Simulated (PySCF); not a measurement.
An unknown is described by computed data only.

Formula: C4H8O3Si.

| Property | Result |
| --- | --- |
| Polarisability | 75.0 au [CAM-B3LYP/def2-SVPD] |
| Rotational structure | rotational constants A, B, C: 2.404, 1.758, 1.304 GHz [GFN2-xTB] |
| 1H NMR | chemical shifts (computed TMS as zero) by class: 5.31 (1 H), 5.30 (1 H), 4.61 (1 H), 2.04 (1 H), 1.98 (1 H), 0.95 (3 H) ppm [GIAO PBE0/pcSseg-1] |
| 13C NMR | chemical shifts (computed TMS as zero) by class: 177.7 (1 C), 76.8 (1 C), 31.0 (1 C), 9.1 (1 C) ppm [GIAO PBE0/pcSseg-1] |
| Dipole | 3.36 D [CAM-B3LYP/def2-SVPD] |
| UV, strongest line | among the 8 lowest singlet transitions: S8 at 8.43 eV (147 nm, f = 0.057) [TDDFT CAM-B3LYP/def2-SVPD] |

The electronic properties come from PySCF, for the isolated species, density fitting. Levels stand in brackets. Geometry: GFN2-xTB, one conformer, isolated molecule. NMR values are class means; diastereotopic atoms form classes of their own.

Question: Propose a structure and show how it fits.

Answer: Numbering: `[CH3:1][CH2:2][C@@H:3]1[O:4][SiH2:5][O:6][C:7]1=[O:8]`. Its formula, C4H8O3Si, gives 2 degrees of unsaturation: 1 ring and 1 π bond in the structure found. 4 carbons fall into 4 classes; from least to most shielded: carbonyl carbon [C7] (177.7 ppm), ring sp3 carbon bound to oxygen [C3] (76.8 ppm), chain CH2 carbon [C2] (31.0 ppm), methyl carbon [C1] (9.1 ppm). Hydrogen classes from least to most shielded: 1 H on an oxygen-bound silicon, Si5 (5.31 ppm), 1 H on an oxygen-bound silicon, Si5 (5.30 ppm), 1 H on an sp3 carbon bound to oxygen, C3 (4.61 ppm), 1 H on a chain CH2 carbon, C2 (2.04 ppm), 1 H on a chain CH2 carbon, C2 (1.98 ppm), 3 H on a methyl carbon, C1 (0.95 ppm). The optimised geometry has point group C1 and is an asymmetric top. Structure: `CC[C@@H]1O[SiH2]OC1=O`. Computed isomers that give other values at the same levels: `C=C(OC)C(=O)O[SiH3]` (13C chemical shifts (computed TMS as zero) by class: 169.4 (1 C), 161.1 (1 C), 99.6 (1 C), 56.6 (1 C) ppm); `C=CO[SiH2]CC(=O)O` (13C chemical shifts (computed TMS as zero) by class: 179.2 (1 C), 156.6 (1 C), 94.7 (1 C), 21.3 (1 C) ppm); `O=C1CO[C@H](CO)[SiH2]1` (13C chemical shifts (computed TMS as zero) by class: 254.2 (1 C), 84.7 (1 C), 81.7 (1 C), 69.7 (1 C) ppm). The assignments are read from this structure; whether some other isomer fits the data as well wasn't checked. The mirror image fits equally.

Conformer computed: `[CH3:1][CH2:2][C@@H:3]1[O:4][SiH2:5][O:6][C:7]1=[O:8]`: C1–C2–C3–O4 62°.

Wall-clock times with 16 atoms in the input: PBE0/pcSseg-1 NMR shielding (4 runs), 29 to 58 s each; TDDFT CAM-B3LYP/def2-SVPD, 2.1 min. They ran on one thread of Arm Neoverse N1 or Arm Neoverse V2. This isn't a like-for-like benchmark. The hosts were shared with other jobs, which can slow a run.
